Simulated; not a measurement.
Spin polarisation of the 5f4 shell in neutral neptunium. Start: [Rn] 5f(up 2, down 2) 6d(up 0.5, down 0.5) 7s2; electrons of 5f are moved from spin down to spin up, other shells keep equal spins. Calculated with a radial shooting solver on a logarithmic mesh with Libxc functionals: scalar-relativistic Kohn-Sham, PBE, spin-polarised, spherical densities, point nucleus.

moment (Bohr magnetons)  E - E(0) (eV)  e(5f up) (eV)  e(5f down) (eV)  6d down minus up (eV)
0                                0.000         -4.272           -4.272                  0.000
1                               -0.136         -4.530           -3.988                  0.146
2                               -0.543         -4.763           -3.678                  0.293
3                               -1.221         -4.969           -3.342                  0.441
4                               -2.170         -5.146           -2.979                  0.591

At moment 4 the spin-polarisation energy is -2.170 eV and the 5f exchange splitting 2.167 eV, that is 0.542 eV per Bohr magneton; E = -I m^2/4 would give I = 0.543 eV.

Timing: 5 timed runs behind this took 0.53 to 0.54 s of wall time each (median 0.53 s), on one thread (processor not recorded).
